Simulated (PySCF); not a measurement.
**Dipole moment and polarisability of `N[Si@@H]1NC[Si@H](O)N1`**

Compound: CH9N3OSi2.
Geometry (GFN2-xTB, Å), atoms numbered from 1 in this order:
```
atom  x, y, z in Å
N1     2.574   -0.812   -0.093
Si2    0.939   -0.878    0.444
N3    -0.054   -0.972   -0.945
C4    -1.362   -0.348   -0.900
Si5   -1.348    0.948    0.499
O6    -1.521    2.502    0.038
N7     0.222    0.571    1.092
H8     2.823   -0.138   -0.799
H9     3.300   -0.875    0.598
H10    0.888   -1.958    1.436
H11   -0.001   -1.763   -1.566
H12   -1.584    0.097   -1.877
H13   -2.145   -1.094   -0.718
H14   -2.447    0.814    1.446
H15   -0.898    2.894   -0.569
H16    0.605    1.022    1.903
```

Level: PBE0/def2-SVPD (PySCF), static field, nuclei fixed, core orbitals frozen in the response. The polarisability tensor in these axes (au):

```
x   92.79 -8.77  1.59
y   -8.77 82.94  1.54
z    1.59  1.54 78.87
```

Q: What are the eigenvalues, a third of the trace, and Δα (Δα² = ½Σ(αi − αj)² over the three pairs)?

A: Principal values 76.13, 80.53 and 97.94 au; mean 84.87 au = 12.58 Å³ = 13.99 × 10⁻⁴⁰ C²·m²/J; Δα = 19.98 au (24 % of the mean).

Q: What is the dipole moment, and where does it point?

A: (1.63, 0.12, -0.50) D, 1.71 D in size, pointing from the negative to the positive side. Measured along this direction, the outermost atoms are H14 at the negative end and H8 and H9 at the positive end.

Q: What are the principal values of the traceless quadrupole moment, Θ = ½Σq(3rr − r²1), about the centre of nuclear charge?

A: -12.66, 2.60, 10.06 D·Å. The values depend on the origin, since the dipole doesn't vanish. The electronic extent ⟨r²⟩ about the same centre is 1173 bohr², a root-mean-square distance of 2.14 Å for the 72 electrons.

Q: Refractivity n − 1 of an ideal gas of it at 350 K and 1 atm, from the electronic α?

A: N = p/kT = 2.0968 × 10¹⁹ cm⁻³, so n − 1 = 2π × N × 12.58 × 10⁻²⁴ cm³ = 1657 × 10⁻⁶ at long wavelengths, for an ideal gas.

Q: Rayleigh depolarisation ratio (linearly polarised light, static tensor)?

A: ρ = 3Δα²/(45ᾱ² + 4Δα²) = 1197.8/(324102 + 1597.0) = 0.00368.

Q: Find the Langevin capture rate constant for NH4+ (18.034 u) meeting this molecule (135.028 u), k = 2.342 × 10⁻⁹ cm³/s × √(α in Å³ / reduced mass in u).

A: The reduced mass is 15.91 u, so k = 2.08 × 10⁻⁹ cm³/s. The formula leaves out the permanent dipole, which adds to the capture rate.

Isolated species at its GFN2-xTB geometry (one conformer only).

The run behind these numbers computed excited states as well. Time: 53 s; peak memory 0.89 GiB. Hardware: one thread, Arm Neoverse V1 (aarch64), on a shared host.
